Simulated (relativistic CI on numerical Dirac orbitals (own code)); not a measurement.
Md³⁺: computed level list

Computed by Dirac-Coulomb-Breit CI, KLI orbitals optimised for each configuration, a model potential for QED, valence Slater integrals scaled by 0.7 (own radial code, finite nucleus).

Configurations in the expansion (outside the closed core [Rn]): 5f12.

The lowest level is 5f12 3H_6, with 96 % of that term; Hund's rules for 5f12 give 3H with J = 6, in agreement.

```
No.  Configuration  Term  J  E (eV)    %  Landé g   jj configuration (%)
  1           5f12    3H  6  0.0000   96    1.160           5f7/2^6 (96)
  2           5f12    3F  4  0.3609   60    1.141          5f7/2^6 (100)
  3           5f12    1D  2  1.4880   50    0.977           5f7/2^6 (92)
  4           5f12    3H  5  1.8860  100    1.032  5f5/2^5 5f7/2^7 (100)
  5           5f12    3F  4  2.2895   35    1.021   5f5/2^5 5f7/2^7 (98)
  6           5f12    3F  3  2.3889  100    1.082  5f5/2^5 5f7/2^7 (100)
  7           5f12    3P  0  3.3249   75                    5f7/2^6 (89)
  8           5f12    3P  2  3.4669   56    1.136   5f5/2^5 5f7/2^7 (81)
  9           5f12    1I  6  3.8780   96    1.005   5f5/2^5 5f7/2^7 (96)
 10           5f12    3H  4  4.1210   63    0.885   5f5/2^4 5f7/2^8 (98)
 11           5f12    3P  1  4.2177  100    1.500  5f5/2^5 5f7/2^7 (100)
 12           5f12    1D  2  5.3260   49    1.051   5f5/2^4 5f7/2^8 (88)
 13           5f12    1S  0  8.1317   75            5f5/2^4 5f7/2^8 (89)
```

Energies count from the lowest computed level. Filled j subshells are mostly left out of the jj labels.

The mean weight of the leading LS term, summed over parents, in these 13 levels is 74 %, and that of the leading jj configuration (from the same eigenvectors) 94 %, so jj coupling describes them better and the LS labels are nominal.

One configuration and one scale for all Slater integrals: terms of lower spin can come out thousands of cm⁻¹ low, and their order can be wrong.

LS names give the leading component of a level, which can be under half, so a name can repeat, a term be missing and a line seem to break the LS rules.

The calculation behind this took 0.18 s of wall time on one thread (processor not recorded).
